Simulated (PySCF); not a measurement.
BAt: from constants to spectrum

RHF-CCSD(T) constants of BAt, ¹Σ⁺ (singlet), closed shell (PySCF, scalar-relativistic core potentials, basis sets B cc-pVDZ, At cc-pVDZ-PP with ECP60; masses 11.0093 and 209.9871 u):

```
ωe              : 534.7 cm⁻¹
ωexe            : 2.45 cm⁻¹
Be              : 0.31578 cm⁻¹
αe              : 0.00223 cm⁻¹
D (centrifugal) : 4.41e-07 cm⁻¹
De to B + At    : 3.11 eV
```

Give the band origin of the fundamental and the first lines of its P and R branches.

ν0 = ωe − 2ωexe = 529.8 cm⁻¹, B0 = 0.31467, B1 = 0.31244 cm⁻¹.

```csv
J″,P(J″) − ν0,R(J″) − ν0
0,,0.625
1,-0.629,1.245
2,-1.263,1.861
3,-1.901,2.473
4,-2.544,3.080
5,-3.191,3.682
6,-3.842,4.280
```

Near which J would the R branch turn back, without centrifugal distortion?

At J ≈ (B0 + B1)/(2(B0 − B1)) − 1 ≈ 140.

Correlated steps freeze 5 core orbitals. Correlated levels converge slowly with the basis: in double zeta they bind strong bonds too weakly, by up to about 1 eV, and carry superposition errors of some tenths. These are scalar-relativistic numbers at best; spin–orbit coupling would shift them, the dissociation energy most. Where the molecule has an RHF reference, its open-shell atoms are computed with UHF.
